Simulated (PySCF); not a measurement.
**Levels of Ds⁹⁹⁺ from EOM-EA-GCCSD**

Reference: closed-shell Ds¹⁰⁰⁺, [Ne]; one electron is added. Calculated with PySCF 2.14, two-component X2C-1e with screened spin-orbit coupling, an uncontracted even-tempered set (16 s from 28 bohr⁻², ratio 2.6; 14 p from 37 bohr⁻², ratio 2.6; 6 d from 38 bohr⁻², ratio 2.8; 3 f from 760 bohr⁻², ratio 2.8); frozen 1s2; the 42 highest virtual spinors dropped; of the others 52 kept and the rest restored at second order. No Breit or QED terms. Binding energies in eV.

```json
{"level": "3s1/2", "Koopmans": "19402.5", "second order": "19403.8", "EOM-CCSD": "19403.8"}
{"level": "3p1/2", "Koopmans": "19097.1", "second order": "19098.6", "EOM-CCSD": "19098.6"}
{"level": "3p3/2", "Koopmans": "16311.8", "second order": "16312.8", "EOM-CCSD": "16312.8"}
{"level": "3d3/2", "Koopmans": "15996.2", "second order": "15997.1", "EOM-CCSD": "15997.1"}
{"level": "3d5/2", "Koopmans": "15477.4", "second order": "15478.1", "EOM-CCSD": "15478.1"}
```

Electric-dipole lines between these computed levels:

```json
{"lower": "3s1/2", "upper": "3p1/2", "ΔE (eV)": "305.20", "vacuum wavelength (nm)": "4.062"}
{"lower": "3s1/2", "upper": "3p3/2", "ΔE (eV)": "3091.0", "vacuum wavelength (nm)": "0.4011"}
{"lower": "3p1/2", "upper": "3d3/2", "ΔE (eV)": "3101.4", "vacuum wavelength (nm)": "0.3998"}
{"lower": "3p3/2", "upper": "3d3/2", "ΔE (eV)": "315.63", "vacuum wavelength (nm)": "3.928"}
{"lower": "3p3/2", "upper": "3d5/2", "ΔE (eV)": "834.72", "vacuum wavelength (nm)": "1.485"}
```

For comparison, the ionisation energy of Ds⁹⁹⁺ is 19400 ± 500 eV (theoretical estimate listed by NIST; NIST Atomic Spectra Database, ionization energies).

Only part of the computed levels is shown.

Time and hardware: the PySCF run behind this took 3.2 s (wall time) on one thread of AMD EPYC 7R13. The host was shared with other jobs, which can slow a run. Work shared with other runs, such as the integrals, isn't counted.
